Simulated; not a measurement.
Values are calculated unless marked as measured or tabulated.
All-electron atom: Kr II in [Ar] 3d10 4s2 4p4.75 5s0.25 (fractional occupations, a model configuration).

Code: a radial shooting solver on a logarithmic mesh with Libxc functionals. Model: non-relativistic Kohn-Sham, RPBE, spin-polarised, spherical densities, point nucleus; open shells are filled with parallel spins first.

Energy parts (eV):
total: -74913.344
kinetic: 74871.514
electron-nucleus: -178624.704
Hartree: 31424.035
exchange-correlation: -2584.189

Orbitals (lengths in bohr, moments of r in powers of bohr):
\begin{tabular}{lrrrrr}
orbital & occ. & eigenvalue (eV) & <r> & <r^2> & <1/r> \\ \hline
1s up & 1 & -13914.26 & 0.04245 & 0.002413 & 35.50 \\
1s down & 1 & -13914.16 & 0.04245 & 0.002413 & 35.50 \\
2s up & 1 & -1819.891 & 0.1878 & 0.04150 & 7.891 \\
2s down & 1 & -1819.838 & 0.1878 & 0.04149 & 7.891 \\
2p up & 3 & -1647.311 & 0.1619 & 0.03200 & 7.870 \\
2p down & 3 & -1647.216 & 0.1619 & 0.03200 & 7.870 \\
3s up & 1 & -267.9580 & 0.5412 & 0.3365 & 2.626 \\
3s down & 1 & -267.8444 & 0.5412 & 0.3363 & 2.626 \\
3p up & 3 & -206.6300 & 0.5451 & 0.3474 & 2.517 \\
3p down & 3 & -206.4987 & 0.5450 & 0.3472 & 2.517 \\
3d up & 5 & -96.8036 & 0.5535 & 0.3771 & 2.277 \\
3d down & 5 & -96.6404 & 0.5527 & 0.3756 & 2.279 \\
4s up & 1 & -34.8495 & 1.559 & 2.763 & 0.8501 \\
4s down & 1 & -33.6171 & 1.560 & 2.772 & 0.8513 \\
4p up & 3 & -21.2485 & 1.810 & 3.778 & 0.7252 \\
4p down & 1.75 & -20.0461 & 1.824 & 3.851 & 0.7216 \\
5s up & 0.25 & -6.4813 & 4.573 & 23.66 & 0.2789 \\
\end{tabular}

The highest occupied level is 5s up at -6.481 eV. The electron density at the nucleus is 3.227e+04 e/bohr^3. Summed over all electrons, <r^2> = 36.32 bohr^2, which gives a Langevin (diamagnetic) susceptibility term of -28.8 x 10^-6 cm^3/mol. Virial ratio -V/T = 2.00056.

Run time: the run behind this took 0.15 s (wall time) on one thread (processor not recorded).
